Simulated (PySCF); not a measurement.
Compound: C₅H₆O₂S₂.
SMILES: `CS(=O)(=O)C1=CC=CS1`

All values: PBE0/def2-SVPD (PySCF, non-relativistic), on one gas-phase PBE0-D3(BJ)/def2-SVP geometry that isn't relaxed in the solvent. The solvent is an IEF-PCM continuum (Bondi radii, 1.10 Å for H, scaled by 1.2), and excitations are vertical TDDFT with non-equilibrium linear response and a frozen core. Only the electrostatic response of the medium enters.

Gas-phase singlets (H = HOMO, L = LUMO):

```
state  E (eV)  λ (nm)      f  leading configurations
   S1   5.411     229  0.135      H→L 79%, H-1→L 13%
   S2   5.663     219  0.099      H-1→L 74%, H→L 12%
   S3   5.859     212  0.028               H-2→L 91%
   S4   6.194     200  0.002               H-3→L 97%
   S5   6.423     193  0.001               H→L+1 94%
```

**Question.** How does the list change in chloroform (ε = 4.711)?

**Answer.** 
```json
{"state": "S1", "E (eV)": "5.342", "λ (nm)": "232", "f": "0.198", "leading configurations": "H→L 82%, H-1→L 13%", "change by rank (eV)": "-0.069"}
{"state": "S2", "E (eV)": "5.609", "λ (nm)": "221", "f": "0.170", "leading configurations": "H-1→L 79%, H→L 14%", "change by rank (eV)": "-0.054"}
{"state": "S3", "E (eV)": "6.064", "λ (nm)": "204", "f": "0.008", "leading configurations": "H-2→L 97%", "change by rank (eV)": "+0.205"}
{"state": "S4", "E (eV)": "6.454", "λ (nm)": "192", "f": "0.002", "leading configurations": "H→L+1 93%", "change by rank (eV)": "+0.260"}
{"state": "S5", "E (eV)": "6.548", "λ (nm)": "189", "f": "0.001", "leading configurations": "H-1→L+1 61%, H-3→L 33%", "change by rank (eV)": "+0.125"}
```

**Question.** Give the list for methanol (ε = 32.61), n² = 1.77.

**Answer.** 
```json
{"state": "S1", "E (eV)": "5.347", "λ (nm)": "232", "f": "0.189", "leading configurations": "H→L 82%, H-1→L 13%", "change by rank (eV)": "-0.064"}
{"state": "S2", "E (eV)": "5.627", "λ (nm)": "220", "f": "0.160", "leading configurations": "H-1→L 79%, H→L 14%", "change by rank (eV)": "-0.036"}
{"state": "S3", "E (eV)": "6.146", "λ (nm)": "202", "f": "0.006", "leading configurations": "H-2→L 97%", "change by rank (eV)": "+0.287"}
{"state": "S4", "E (eV)": "6.465", "λ (nm)": "192", "f": "0.002", "leading configurations": "H→L+1 83%, H→L+2 12%", "change by rank (eV)": "+0.271"}
{"state": "S5", "E (eV)": "6.570", "λ (nm)": "189", "f": "0.001", "leading configurations": "H-1→L+1 80%, H-1→L+2 13%", "change by rank (eV)": "+0.147"}
```

**Question.** The ground-state energy changes by -0.459 eV from gas to methanol. By how much does the total energy of gas-phase S1 change?

**Answer.** E(S1) = E(S0) + excitation energy, so it changes by -0.459 − 0.064 = -0.523 eV: it is lowered more than the ground state, which is what a red shift means. This is the vertical state, with the slow part of the continuum still set for S0.

**Question.** How do the frontier levels move from gas to methanol?

**Answer.** 
```json
{"orbital": "LUMO+2", "gas (eV)": "0.30", "solvent (eV)": "0.45", "change (eV)": "+0.15"}
{"orbital": "LUMO+1", "gas (eV)": "0.09", "solvent (eV)": "0.32", "change (eV)": "+0.23"}
{"orbital": "LUMO", "gas (eV)": "-1.60", "solvent (eV)": "-1.44", "change (eV)": "+0.16"}
{"orbital": "HOMO", "gas (eV)": "-7.74", "solvent (eV)": "-7.56", "change (eV)": "+0.18"}
{"orbital": "HOMO-1", "gas (eV)": "-8.02", "solvent (eV)": "-7.83", "change (eV)": "+0.19"}
{"orbital": "HOMO-2", "gas (eV)": "-8.65", "solvent (eV)": "-8.83", "change (eV)": "-0.18"}
{"orbital": "HOMO-3", "gas (eV)": "-8.91", "solvent (eV)": "-9.26", "change (eV)": "-0.35"}
```

The HOMO–LUMO gap goes from 6.14 to 6.12 eV.

Conformer computed: `[CH3:1][S:2](=[O:3])(=[O:4])[c:5]1[cH:6][cH:7][cH:8][s:9]1`: C1–S2–C5–C6 96°.

Time and hardware: 3 timed runs behind this (TDDFT PBE0/def2-SVPD; inputs of 15 atoms) took 53 s to 6.6 min of wall time each, on one thread (processor not recorded).
